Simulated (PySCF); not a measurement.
Compound: C6H4ClNO2.
Numbering: `[O:1]=[N+:2]([O-:3])[c:4]1[cH:5][cH:6][cH:7][cH:8][c:9]1[Cl:10]`

Structure used (PBE0-D3(BJ)/def2-SVP), in Å, numbered top down from 1:
```xyz
14
C6H4ClNO2 angstrom
O      3.968    0.489   -1.110
N      3.221   -0.283   -0.560
O      3.527   -1.367   -0.114
C      1.807    0.097   -0.448
C      0.876   -0.935   -0.535
C     -0.483   -0.657   -0.481
C     -0.906    0.662   -0.313
C      0.023    1.690   -0.198
C      1.393    1.424   -0.271
Cl     2.484    2.739   -0.074
H      1.251   -1.954   -0.646
H     -1.209   -1.467   -0.565
H     -1.972    0.896   -0.263
H     -0.296    2.722   -0.045
```

Definitions: NICS(0) = −σiso at the ring centroid; NICS(1) = −σiso and NICS(1)zz = −σzz at ±1 Å along the ring normal z. Level: GIAO B3LYP/pcSseg-1 (PySCF, non-relativistic, gas phase) on the PBE0-D3(BJ)/def2-SVP geometry, one conformer.

Ring bond lengths (Å): C4–C5 1.394, C5–C6 1.388, C6–C7 1.395, C7–C8 1.391, C8–C9 1.397, C9–C4 1.401.

Give the NICS values of each ring in ppm.

| ring | type | NICS(0) | NICS(1), two faces | NICS(1)zz, two faces | rms pucker (Å) | centre to ring atoms, mean (Å) |
| --- | --- | --- | --- | --- | --- | --- |
| C4–C5–C6–C7–C8–C9 | 6-membered carbocycle; formal bonds all aromatic | -9.6 | -10.8 / -10.7 | -25.7 / -25.5 | 0.01 | 1.39 |

What do they say, and how far can they be read as aromaticity?

- C4–C5–C6–C7–C8–C9: mean NICS(1)zz -25.6 ppm, shielded. For a flat ring without four-coordinate atoms the NICS criterion counts such a value as aromatic.

How equal are the bonds by HOMA? HOMA takes Krygowski's 1993 parameters.

- C4–C5–C6–C7–C8–C9: HOMA 0.99 = 1 − EN − GEO, with mean bond length 1.394 Å, EN = α(Ropt − mean)² = 0.010 and GEO = α × variance = 0.005. The geometric and the magnetic index point the same way.

What is the mean of the two in-plane components of NICS at the second NICS(1) probe listed for ring C4–C5–C6–C7–C8–C9, 1 Å off the ring?

The isotropic value is a third of the trace: (3 × -10.7 − (-25.5))/2 = -3.3 ppm.

Give the inner angles of the rings.

- C4–C5–C6–C7–C8–C9: C4 120.8°, C5 120.2°, C6 119.4°, C7 120.4°, C8 120.7°, C9 118.4°; sum 720.0° against 720° for a flat convex ring.

How shielded are the nuclei of the rings and their hydrogens (means over atoms taken as equivalent)?

```json
{"atoms": "C4", "environment": "aromatic carbon bearing nitrogen", "σ isotropic (ppm)": "24.5"}
{"atoms": "C5", "environment": "aromatic CH carbon", "σ isotropic (ppm)": "44.9"}
{"atoms": "C6", "environment": "aromatic CH carbon", "σ isotropic (ppm)": "47.3"}
{"atoms": "C7", "environment": "aromatic CH carbon", "σ isotropic (ppm)": "40.3"}
{"atoms": "C8", "environment": "aromatic CH carbon", "σ isotropic (ppm)": "40.6"}
{"atoms": "C9", "environment": "aromatic C–Cl carbon", "σ isotropic (ppm)": "36.2"}
{"atoms": "H11", "environment": "aromatic hydrogen", "σ isotropic (ppm)": "23.30"}
{"atoms": "H12", "environment": "aromatic hydrogen", "σ isotropic (ppm)": "24.11"}
{"atoms": "H13", "environment": "aromatic hydrogen", "σ isotropic (ppm)": "23.95"}
{"atoms": "H14", "environment": "aromatic hydrogen", "σ isotropic (ppm)": "23.90"}
```

How do the values depend on the level or the medium?

| level | NICS(0), C4–C5–C6–C7–C8–C9 | mean NICS(1)zz, C4–C5–C6–C7–C8–C9 |
| --- | --- | --- |
| B3LYP/pcSseg-1, gas | -9.6 | -25.6 |
| PBE0/pcSseg-1, gas | -9.8 | -26.1 |

The geometry is the same throughout.

Wall-clock times with 14 atoms in the input: B3LYP/pcSseg-1 NMR shielding, 27 s; PBE0/pcSseg-1 NMR shielding, 32 s. They ran on one thread of Arm Neoverse V1. This isn't a like-for-like benchmark. The hosts were shared, so the times are rough.
